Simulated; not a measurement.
Reactions of CH$_{6}$GaN, SMILES `C[NH][GaH2]`.

Gas-phase electronic energies from the program, PBE0-D4/def2-TZVP geometries. CCSD(T)/CBS is the MP2 limit (def2-TZVPP, def2-QZVPP) plus CCSD(T) − MP2 in def2-TZVPP, frozen cores. This one scheme is used for every species, atoms too. No spin–orbit coupling; open shells (•) take unrestricted orbitals. Spin–orbit coupling would lower the free atoms: a little for C; clearly for Ga. For Ga outer-core shells are correlated without core-valence functions, so the limit isn't a true one: a few kJ/mol of doubt a bond, and 10 to 20 or more in all where bonds break to atoms. Scalar relativity is left out up to krypton. One conformer a species, not always the lowest.

Q: Order these by ΔE at CCSD(T)/CBS, lowest first. (Estimate.)
A. `C[NH][GaH2]` → `[GaH3]` + `C=N`
B. `C[NH][GaH2]` → C• + Ga• + 6 H• + N•
C. `C[NH][GaH2]` + `CC=O` → `C[C](=O)[GaH2]` + CH₃NH₂
D. `C[NH][GaH2]` + `BN` → `B[NH][GaH2]` + CH₃NH₂
E. `C[NH][GaH2]` + `BO` → `B[O][GaH2]` + CH₃NH₂
F. `C[NH][GaH2]` + `N=CC1CO1` → `[GaH2][CH]1CO1` + `CNC=N`

A: E (-0.01 eV), D (+0.15 eV), F (+0.65 eV), C (+0.80 eV), A (+1.94 eV), B (+29.62 eV).

Largest T1 diagnostic: 0.017, for `C[C](=O)[GaH2]`.

Wall-clock times of runs on species here (4 to 10 atoms): PBE0-D4/def2-TZVPP single point (13 runs), 0.65 to 3.8 s each; PBE0-D4/def2-TZVP vibrational analysis (13 runs), 9 s to 2.6 min each. They ran on 2 to 4 threads of various AMD EPYC and Arm Neoverse processors (where recorded). Some hosts were shared with other jobs. The program was a development build.
